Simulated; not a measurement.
Input (HSE06/def2-TZVPD):

Input:
```yaml
crystal:
  periodic: [false, false, false]
  atoms:
    - {symbol: S, position_ang: [0.99284409, -0.46476956, 0.00704070]}
    - {symbol: S, position_ang: [-0.88384757, 0.49897825, -0.00585391]}
    - {symbol: H, position_ang: [-1.74394422, -0.54733919, -0.01898866]}
basis:
  gaussian:
    orbitals: def2-TZVPD
hamiltonian:
  xc: {name: HSE06}
total_charge: -1
output: {forces: true}
```

Output:

```
Functional definition: HSE06
integrals: 0.04 GiB planned
681 factors; their error is unknown
integrals: 0.07 GiB planned
62 factors; integrals over basis functions are off by at most 4.6e-5 eV
mean field: 0.30 GiB planned
mean field evaluation 1: about -21680.0616 eV, gradient 1.8e1 eV
mean field evaluation 2: about -21678.7953 eV, gradient 2.8e1 eV
mean field evaluation 4: about -21680.9610 eV, gradient 1.5e0 eV
mean field evaluation 8: about -21681.0241 eV, gradient 3.2e-2 eV
mean field -21681.02408230 eV, -796.7629390987 hartree, gradient 3.9e-5 eV, S^2 0.000000; 0 other end points of the search recorded, 0 dependent functions left out
the calculation of the forces begins
reference -21681.02412772 eV, -796.7629407678 hartree; 17, 17 occupied and 84, 84 virtual orbitals, 681 factors
Total energy: -21681.02412772 eV, -796.7629407678 hartree
Atom 0 at     0.992844    -0.464770     0.007041 Å, force    -0.463315     0.215731    -0.003291 eV/Å
Atom 1 at    -0.883848     0.498978    -0.005854 Å, force     0.393291    -0.252484     0.002457 eV/Å
Atom 2 at    -1.743944    -0.547339    -0.018989 Å, force     0.070024     0.036753     0.000834 eV/Å
Dipole moment:    -0.513157     0.084311    -0.004396 e Å
```
